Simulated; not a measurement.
Lr33+, configuration [Xe] 4f14 5d2.

Method: scalar-relativistic Kohn-Sham, LDA (Slater exchange, VWN5 correlation), spin-polarised, spherical densities, finite nucleus; open shells are filled with parallel spins first (spin-orbit coupling, left out, can overturn this in heavy ions); Fermi nuclear charge, rms radius 5.95 fm (estimated from 0.836 A^(1/3) + 0.57 fm); computed with a radial shooting solver on a logarithmic mesh with Libxc functionals.

Energy parts (hartree):
| part | energy |
|---|---|
| total | -36989.0955 |
| kinetic | 46078.2108 |
| electron-nucleus | -93297.2751 |
| Hartree | 10751.1005 |
| exchange-correlation | -521.1318 |

Orbitals (lengths in bohr, moments of r in powers of bohr; r(max) is where P^2 peaks):
| orbital | occ. | eigenvalue (hartree) | r(max) |
|---|---|---|---|
| 1s up | 1 | -5683.912 | 0.006499 |
| 1s down | 1 | -5683.911 | 0.006499 |
| 2s up | 1 | -1142.655 | 0.04018 |
| 2s down | 1 | -1142.626 | 0.04018 |
| 2p up | 3 | -913.4132 | 0.03567 |
| 2p down | 3 | -913.3869 | 0.03567 |
| 3s up | 1 | -325.9700 | 0.1148 |
| 3s down | 1 | -325.9534 | 0.1148 |
| 3p up | 3 | -263.8482 | 0.1205 |
| 3p down | 3 | -263.8310 | 0.1205 |
| 3d up | 5 | -219.2257 | 0.09908 |
| 3d down | 5 | -219.2021 | 0.09909 |
| 4s up | 1 | -114.3255 | 0.2535 |
| 4s down | 1 | -114.2971 | 0.2535 |
| 4p up | 3 | -93.94135 | 0.2764 |
| 4p down | 3 | -93.91238 | 0.2764 |
| 4d up | 5 | -76.83928 | 0.2780 |
| 4d down | 5 | -76.80552 | 0.2780 |
| 4f up | 7 | -60.04659 | 0.2350 |
| 4f down | 7 | -60.01318 | 0.2349 |
| 5s up | 1 | -52.10595 | 0.5008 |
| 5s down | 1 | -51.98571 | 0.5003 |
| 5p up | 3 | -44.74460 | 0.5539 |
| 5p down | 3 | -44.60785 | 0.5533 |
| 5d up | 2 | -37.95274 | 0.5939 |
| 5d down | 0 | -37.81089 | 0.5934 |

The highest occupied level is 5d up at -1032.7 eV. Summed over all electrons, <r^2> = 6.870 bohr^2, which gives a Langevin (diamagnetic) susceptibility term of -5.44 x 10^-6 cm^3/mol. The electron density at the nucleus is 1.773e+07 e/bohr^3 (large components only). Spin moment in Bohr magnetons: 2. The density falls to 0.001 e/bohr^3 at r = 1.35 bohr. For comparison, the ionisation energy in NIST's Atomic Spectra Database is 1061 eV (theoretical). In exact Kohn-Sham theory the highest level is minus the ionisation energy, but local and semilocal functionals leave it too shallow, through self-interaction and a potential that decays too fast; potentials with the right tail come closer.

Timing: the calculation behind this took 0.33 s (wall time) on one thread (processor not recorded).
